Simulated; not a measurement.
Two structures of CH7AlOSi, singlet, reached by relaxing down either side of one saddle point (PBE0-D4/def2-TZVP). Energies are electronic, without zero-point energy. Basis: def2-TZVPP and def2-QZVPP; cores frozen in the correlated methods. Extrapolation: Hartree–Fock as exp(−7.88 √X), correlation as X^−2.97. First:

```
11
angstrom
Al -0.3518 0.3065 0.3530
Si 1.3923 -1.4258 0.2258
C -1.0792 1.2427 -1.1866
H -0.2897 1.7436 -1.7558
O -0.9760 0.7262 1.8795
H 1.7406 -1.9918 1.5617
H 0.9704 -2.5681 -0.6376
H 2.6541 -0.8901 -0.3649
H -1.5660 0.5458 -1.8767
H -1.8146 1.9941 -0.8892
H -0.6801 0.3168 2.6909
```

Second:

Al1  (0.046, 1.224, 0.855)
Si2  (0.430, -1.390, -0.950)
C3  (-0.422, 0.259, -0.761)
H4  (1.265, 2.233, 0.958)
O5  (-0.929, 0.940, 2.215)
H6  (0.045, -2.306, 0.158)
H7  (0.102, -2.060, -2.239)
H8  (1.910, -1.216, -0.896)
H9  (-0.165, 0.874, -1.631)
H10  (-1.504, 0.089, -0.773)
H11  (-0.777, 1.353, 3.063)
(Å)

(1) Which bonds change from the first to the second?

(2) Give the saddle point's structure and its height above each. (Judge from chemistry; the value comes from the calculation.)

The search had been set up for a 1,2-elimination (forming Si2–H4, breaking Al1–Si2, C3–H4); from that guess it ended on this step instead.

T1 diagnostic: at most 0.017. The restricted Hartree–Fock reference is unstable towards an unrestricted one at one or more of these structures. A large double-excitation amplitude points to some diradical character; no triplet was computed.

Answers

(1) CH₇AlOSi ([CH3][Al]([OH])[SiH3]) → CH₇AlOSi ([OH][AlH][CH2][SiH3]); bonds formed: Al1–H4, Si2–C3; bonds broken: Al1–Si2, C3–H4.

(2) The calculation gives: 3.345 eV above the first and 3.375 eV above the second (CCSD(T) at an estimated basis limit (MP2 extrapolated from triple and quadruple zeta, plus CCSD(T) − MP2 in triple zeta)).
```xyz
11
angstrom
Al -0.8700 0.4555 0.5628
Si 1.2108 -1.0715 -0.1447
C -1.2746 1.0242 -1.1305
H 0.4728 0.3832 -0.5897
O -0.6962 0.9995 2.1541
H 1.1836 -1.7776 1.1701
H 0.8552 -2.0125 -1.2329
H 2.5956 -0.5648 -0.3240
H -1.1396 0.2499 -1.8885
H -1.9123 1.8339 -1.4838
H -0.4253 0.4804 2.9072
```

Labels in which every atom is bracketed show which atoms are joined, not bond orders.

For scale, one of the runs: CCSD(T)/def2-TZVPP, 244 basis functions, launched by `dft run in.yaml --threads 4 --pin off --events-out ev --progress --plain --max-ram 9574MiB`. Hardware: 4 CPU threads of an Arm Neoverse V1, shared host. Wall time 81 s; peak host memory 4.5 GiB.
